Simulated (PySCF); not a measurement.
The aim was a calculation of hydrogen telluride (H2Te), singlet, geometry from GFN2-xTB (core potentials on Te) with HF/def2-TZVP (PySCF).

Input for PySCF:
```python
from pyscf import gto, scf

mol = gto.Mole()
mol.atom = '''
Te   -0.00025927    0.04373338    0.00203842
H    -1.13139252   -1.14269398   -0.07705391
H     1.14487465   -1.13144164   -0.02894369
H     1.14487465   -1.13144164   -0.02894369
'''
mol.basis = 'def2-tzvp'
mol.ecp = {'Te': 'def2-tzvp'}
mol.verbose = 4
mol.build()

mf = scf.RHF(mol)
mf.kernel()
```

It wrote (shortened):

```
Traceback (most recent call last):
  File "input.py", line 13, in <module>
  File "site-packages/pyscf/gto/mole.py", line 2604, in build
  File "site-packages/pyscf/gto/mole.py", line 2392, in nelec
RuntimeError: Electron number 27 and spin 0 are not consistent
Note mol.spin = 2S = Nalpha - Nbeta, not 2S+1
```

Task: Why isn't this the intended calculation, and what should change?

Result: The line of atom 3 was pasted twice. The program stops before any SCF cycle: `RuntimeError: Electron number 27 and spin 0 are not consistent`. Mend: delete the second copy.
```diff
-H     1.14487465   -1.13144164   -0.02894369
```
The mended run converges to -268.15245 Eh.
